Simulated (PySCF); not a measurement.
ClF2H3Si2, SMILES F[SiH](F)[SiH2]Cl. Heavy atoms are numbered as in [SiH:1]([F:2])([F:3])[SiH2:4][Cl:5]. Hydrogens are named by the atom that carries them.

Coordinates come from a PBE0-D3(BJ)/def2-SVP optimisation. The structure was generated by enumeration, and PubChem lists no compound with its InChIKey, so it may never have been made. One conformer was computed; it need not be the lowest.

Method: r2SCAN/def2-TZVP run with PySCF.

Atomic charges (e), one atom of each kind:

```
atom        Löwdin  meta-Löwdin  Mulliken
----------  ------  -----------  --------
Si1 (SiH)     0.00         1.12      0.69
F2            0.00        -0.49     -0.32
Si4 (SiH2)   -0.11   (withheld)      0.25
Cl5           0.21   (withheld)     -0.25
H on Si1     -0.04        -0.11     -0.04
H on Si4     -0.03   (withheld)     -0.01
```

Question: What belongs in the gaps? (The exact figures need the calculation; the answer reports its results.)

Answer: 
- Si4 (SiH2), meta-Löwdin: 0.40
- Cl5, meta-Löwdin: -0.29
- H on Si4, meta-Löwdin: -0.07

Computed Mayer and Wiberg (Löwdin basis) orders of the bonds:
| bond | Mayer | Wiberg |
|---|---|---|
| Si1–F2 | 1.10 | 1.72 |
| Si1–F3 | 1.10 | 1.72 |
| Si1–Si4 | 0.91 | 1.08 |
| Si4–Cl5 | 1.13 | 1.83 |
